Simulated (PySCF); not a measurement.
Structure with atom numbers: `[CH3:1][CH2:2][C:3]1=[CH:4][SiH2:5][C@H:6]2[CH2:7][C@@H:8]1[CH2:9]2` (H(Xn): hydrogen on atom n). Ha(C7), Ha(C9) are cis to C3 on the ring; Hb(C7), Hb(C9) are trans to C3 on the ring.

Relativity neglected, no solvent, averaged over atoms made equivalent by symmetry, fast rotation or ring inversion, single conformer. Geometry from GFN2-xTB; PBE0/pcSseg-1 with gauge-including orbitals; PySCF 2.14.

Problem. Predict the 2D correlation tables (HSQC, COSY, HMBC).

Solution. 

HSQC (one-bond C–H):
```
                  δH            δC
        5.47 (H(C4))    111.9 (C4)
2.66 (Hb(C7)/Hb(C9))  36.8 (C7/C9)
        2.42 (H(C8))     39.8 (C8)
        2.19 (H(C2))     42.0 (C2)
        1.81 (H(C6))     16.4 (C6)
1.69 (Ha(C7)/Ha(C9))  36.8 (C7/C9)
        1.05 (H(C1))     16.7 (C1)
```

COSY cross peaks (H two or three bonds apart, from the bond graph; peaks can be absent where the dihedral angle is near 90°):
```
                  δH                    δH
        5.47 (H(C4))         4.54 (H(Si5))
       4.54 (H(Si5))          1.81 (H(C6))
2.66 (Hb(C7)/Hb(C9))          2.42 (H(C8))
2.66 (Hb(C7)/Hb(C9))          1.81 (H(C6))
2.66 (Hb(C7)/Hb(C9))  1.69 (Ha(C7)/Ha(C9))
        2.42 (H(C8))  1.69 (Ha(C7)/Ha(C9))
        2.19 (H(C2))          1.05 (H(C1))
        1.81 (H(C6))  1.69 (Ha(C7)/Ha(C9))
```

HMBC (two and three bonds, from the bond graph):
```
                  δH                                                          δC
        5.47 (H(C4))                 187.5 (C3), 42.0 (C2), 39.8 (C8), 16.4 (C6)
       4.54 (H(Si5))             187.5 (C3), 111.9 (C4), 36.8 (C7/C9), 16.4 (C6)
2.66 (Hb(C7)/Hb(C9))              187.5 (C3), 39.8 (C8), 36.8 (C7/C9), 16.4 (C6)
        2.42 (H(C8))  187.5 (C3), 111.9 (C4), 42.0 (C2), 36.8 (C7/C9), 16.4 (C6)
        2.19 (H(C2))                187.5 (C3), 111.9 (C4), 39.8 (C8), 16.7 (C1)
        1.81 (H(C6))                         111.9 (C4), 39.8 (C8), 36.8 (C7/C9)
1.69 (Ha(C7)/Ha(C9))              187.5 (C3), 39.8 (C8), 36.8 (C7/C9), 16.4 (C6)
        1.05 (H(C1))                                       187.5 (C3), 42.0 (C2)
```

Referencing at the same level of theory: 1H (σ = 31.72 ppm) and 13C (σ = 186.93 ppm) against TMS.

Short H···H contacts in this conformer between protons four or more bonds apart (candidates for NOE cross peaks, intensity ∝ r⁻⁶): H(C2)···H(C4) 2.37 Å, H(C2)···H(C8) 2.43 Å, H(C1)···H(C8) 2.45 Å.

Shifts are as computed. Against solution values, carbons near 30 ppm lie about +3 ppm off and those near 130 ppm about +5 ppm. Of 1309 compounds with measured shifts, 239 miss one by over three times the rms of a fit or turn the order of signals round; such compounds aren't used in these exercises.

The PBE0/pcSseg-1 NMR shielding run behind this (23 atoms in its input) took 2.4 min on one thread of Intel Xeon at 2.5 GHz, with a peak memory of 1.1 GiB. The host was shared with other jobs, which can slow a run.
